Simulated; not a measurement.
Reactions of CH4ClFOSi (`CO[SiH](F)Cl`).

Gas-phase electronic energies from the program, PBE0-D4/def2-TZVP geometries. CCSD(T)/CBS adds triple-zeta CCSD(T) − MP2 to the extrapolated MP2 energy (def2 sets, frozen cores). This one scheme is used for every species, atoms too. DFT in def2-TZVPP. B3LYP here is the variant with VWN-RPA as its local correlation; programs differ in this. No spin–orbit coupling; open shells (•) take unrestricted orbitals. Spin–orbit coupling would lower the free atoms: a little for F. Elements past krypton have def2 core potentials. Bonds to I are less sure, by a few kJ/mol each and by 10 to 20 or more in all where they break to atoms, as the def2 sets lack core-valence functions. Each species was taken in one conformer, which may not be the lowest.

```csv
reaction,CCSD(T)/CBS(def2) (kJ/mol)
`CO[SiH](F)Cl` + HI → `CO[SiH](Cl)I` + H–F,68
`CO[SiH](F)Cl` → `CO[Si]Cl` + H–F,285
`CO[SiH](F)Cl` → F• + `CO[SiH]Cl`•,?
`CO[SiH](F)Cl` + NH₃ → `N[SiH](F)Cl` + CH₃OH,49
`CO[SiH](F)Cl` → `F[SiH2]Cl` + `C=O`,229
`CO[SiH](F)Cl` + H₂S → `CO[SiH](S)Cl` + H–F,?
`CO[SiH](F)Cl` + SiH₄ → `CO[SiH](F)[SiH3]` + HCl,?
`CO[SiH](F)Cl` → `O[SiH](F)CCl`,80
`CO[SiH](F)Cl` + H₂ → `CO[SiH2]F` + HCl,93
`CO[SiH](F)Cl` + `S[SiH2]Cl` → `CO[SiH](F)S[SiH2]Cl` + HCl,39
```

Q: Fill in the missing values. (Best estimate.)

A: The calculation gave: `CO[SiH](F)Cl` → F• + `CO[SiH]Cl`•: +683.1 kJ/mol; `CO[SiH](F)Cl` + H₂S → `CO[SiH](S)Cl` + H–F: +92.7 kJ/mol; `CO[SiH](F)Cl` + SiH₄ → `CO[SiH](F)[SiH3]` + HCl: +123.1 kJ/mol.

Largest T1 diagnostic: 0.015, for `C=O`.

Wall-clock times of runs on species here (2 to 13 atoms): PBE0-D4/def2-TZVPP single point (21 runs), 0.05 to 8.5 s each on 2 to 4 threads, plus one NVIDIA H100 GPU for one of the runs; PBE0-D4/def2-TZVP vibrational analysis (20 runs), 0.15 s to 4.9 min each on 2 to 4 threads, plus one NVIDIA H100 GPU for one of the runs. They ran on various AMD EPYC, Arm Neoverse and Intel Xeon processors (where recorded). Some hosts and some GPUs were shared, and the program was a development build.
